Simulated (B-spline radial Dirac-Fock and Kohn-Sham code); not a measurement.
## X-ray lines that fill the M5 vacancy in Md⁴⁺

System: the Md⁴⁺ ion in the configuration [Rn] 5f11.

Level of theory: independent-particle radiative and Coulomb Auger rates from relativistic LDA hole-state orbitals, with Dirac-Fock energies; a B-spline atomic structure program.

```
 line  multipole  energy (eV)  width (meV)  share (%)
  Mζ1         E1       3190.3         7.70       2.48
  Mα2         E1            –         13.3       4.29
  Mα1         E1            –          261       84.1
M5-O3         E1       4332.6         1.92      0.619
M5-P3         E1       4607.0        0.331      0.107
M5-O6         E1       4617.2         1.27      0.410
M5-O7         E1       4619.6         24.8       8.00
```

The listed lines hold 100.0 % of the radiative rate. A dash stands for an energy that rests on an unreliable hole state. The radiative width is 0.310 eV in the length form and 0.311 eV in the velocity form; the two differ because the transition energies are not eigenvalue differences of the potential that gave the orbitals.

Values without a named source are computed, but for edge energies of neutral atoms, which are taken from tables.
